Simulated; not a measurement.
Reactions of CH7BOSi (`OBC[SiH3]`).

Calculated with an electronic-structure code (gas phase, PBE0-D4/def2-TZVP geometries, no zero-point term in ΔE). CCSD(T)/CBS adds triple-zeta CCSD(T) − MP2 to the extrapolated MP2 energy (def2 sets, frozen cores). This one scheme is used for every species. DFT in def2-TZVPP. For As, Br, Mg outer-core shells are correlated without core-valence functions, which leaves a few kJ/mol of doubt a bond. Scalar relativity is left out up to krypton. Each species was taken in one conformer, which may not be the lowest.

```
                                                  reaction  ωB97M-V (kJ/mol)  B2PLYP (kJ/mol)  HF/CBS(def2) (kJ/mol)  CCSD(T)/CBS(def2) (kJ/mol)
                        `OBC[SiH3]` + HBr → `OBCBr` + SiH₄                65               58                     55                          62
         `OBC[SiH3]` + `F[SiH3]` → `F[SiH2]BC[SiH3]` + H₂O               166              171                    184                         158
`OBC[SiH3]` + `C[S][Mg][OH]` → `C[S][Mg][O][SiH3]` + `CBO`              -111             -120                   -140                        -116
      `OBC[SiH3]` + `O[SiH2]F` → `O[SiH](F)C[SiH3]` + `BO`                 4                7                      8                           4
                 `OBC[SiH3]` + `C=N` → `C=NC[SiH3]` + `BO`                85               80                     80                          84
     `OBC[SiH3]` + `OCC[AsH2]` → `[SiH3]CB[AsH2]` + `OCCO`               166              167                    167                         163
               `OBC[SiH3]` + `CNC` → `CN(C)[SiH3]` + `CBO`               -36              -38                    -41                         -37
```

Largest T1 diagnostic: 0.014, for `BO`.

Wall-clock times of runs on species here (2 to 13 atoms): PBE0-D4/def2-TZVPP single point (20 runs), 0.2 to 6 s each on 2 to 4 threads; PBE0-D4/def2-TZVP vibrational analysis (17 runs), 0.8 s to 3.4 min each on 2 to 4 threads, plus one NVIDIA H100 GPU for one of the runs. They ran on various AMD EPYC, Arm Neoverse and Intel Xeon processors (where recorded). Some hosts and some GPUs were shared with other jobs. The program was a development build.
